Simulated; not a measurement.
Reaction (ligand exchange at the Si–C bond): `O[SiH2]/C=C\[SiH](O)O` + `N[SiH](Cl)Cl` → `O[SiH](O)N[SiH](Cl)Cl` + `C=C[SiH2]O`

Isolated molecules relaxed with PBE0-D4/def2-TZVP; ΔE leaves out vibrations. CBS: MP2 limit from def2 TZ/QZ plus the TZ coupled-cluster correction, frozen cores. DFT in def2-TZVPP. B3LYP here is the variant with VWN-RPA as its local correlation; programs differ in this. Each species was taken in one conformer, which may not be the lowest.

Problem. Is it downhill or uphill in electronic energy at CCSD(T)/CBS, and by how much? (Best estimate.)

Solution. The program gave: Downhill: ΔE = -74.6 kJ/mol.

Problem. What do these levels give: PBE-D4, r2SCAN-D4, PBE0-D4, B3LYP-D4, B2PLYP, r2SCAN, HF/def2-TZVPP, MP2/def2-TZVPP, SCS-MP2/def2-TZVPP, CCSD/def2-TZVPP, HF/def2-QZVPP, HF/CBS(def2)? (Best estimate.)

Solution. Computed: PBE-D4 -59.6, r2SCAN-D4 -70.0, PBE0-D4 -66.5, B3LYP-D4 -68.9, B2PLYP -72.8, r2SCAN -70.1, HF/def2-TZVPP -90.1, MP2/def2-TZVPP -75.8, SCS-MP2/def2-TZVPP -77.8, CCSD/def2-TZVPP -77.3, HF/def2-QZVPP -91.3, HF/CBS(def2) -91.5 kJ/mol.

Largest T1 diagnostic among the species: 0.012.

From PBE to PBE0 (25 % exact exchange), in def2-TZVPP and without D4, ΔE moves by −6.7 kJ/mol. In def2-TZVPP, CCSD(T) changes the Hartree–Fock value by +15.7 kJ/mol (the triples alone add +2.9 kJ/mol) and MP2 changes it by +14.3 kJ/mol.

Wall times of runs on species here (7 to 15 atoms): PBE0-D4/def2-TZVPP single point (4 runs), 2.8 to 5.5 s each on 2 threads, plus one NVIDIA H100 GPU for 2 of the runs; PBE0-D4/def2-TZVP vibrational analysis (2 runs), 90 s to 4 min each on 2 threads. The processor was AMD EPYC 7R13 (where recorded). Some hosts and some GPUs were shared, so the times are rough. The program was a development build.
